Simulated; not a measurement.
Gas-phase electronic energies from the program, PBE0-D4/def2-TZVP geometries. CCSD(T)/CBS adds triple-zeta CCSD(T) − MP2 to the extrapolated MP2 energy (def2 sets, frozen cores). DFT in def2-TZVPP. Elements past krypton have def2 core potentials. For Ga, In outer-core shells are correlated without core-valence functions, which leaves a few kJ/mol of doubt a bond. Scalar relativity is left out up to krypton. One conformer a species, not always the lowest.

Consider the redistribution: `[F][In]([Cl])[O][SiH3]` + `C[N](C)[Ga]([NH2])[SH]` → `[NH2][In]([Cl])[O][SiH3]` + `C[N](C)[Ga]([F])[SH]`.

```tsv
level	ΔE (kcal/mol)
r2SCAN-D4	-6.5
ωB97X-V	-6.0
ωB97M-V	-6.3
B2PLYP	-6.9
PBE	-6.6
r2SCAN	-6.6
PBE0	-6.6
MP2/def2-TZVPP	-7.5
```

Task: What does CCSD(T)/CBS give? (Best estimate.)

Result: The calculation gave: -5.5 kcal/mol. The listed levels differ from it by -1.0, -0.5, -0.8, -1.4, -1.1, -1.1, -1.1, -2.0 kcal/mol.

Largest T1 diagnostic among the species: 0.015.

In def2-TZVPP, CCSD(T) changes the Hartree–Fock value by −0.9 kcal/mol (the triples alone add −0.0 kcal/mol) and MP2 changes it by −1.3 kcal/mol.

CCSD(T)/CBS has its own doubt, a few kJ/mol and more with outer-core shells, so smaller differences from it don't rank the levels.

Wall times of runs on species here (8 to 15 atoms): PBE0-D4/def2-TZVPP single point (4 runs), 3.8 to 11 s each on 2 to 4 threads, plus one NVIDIA H100 GPU for 2 of the runs; PBE0-D4/def2-TZVP vibrational analysis (2 runs), 2.3 to 3.5 min each on 4 threads. They ran on AMD EPYC 7R13 or Arm Neoverse V1 (where recorded). Some hosts and some GPUs were shared with other jobs. The program was a development build.
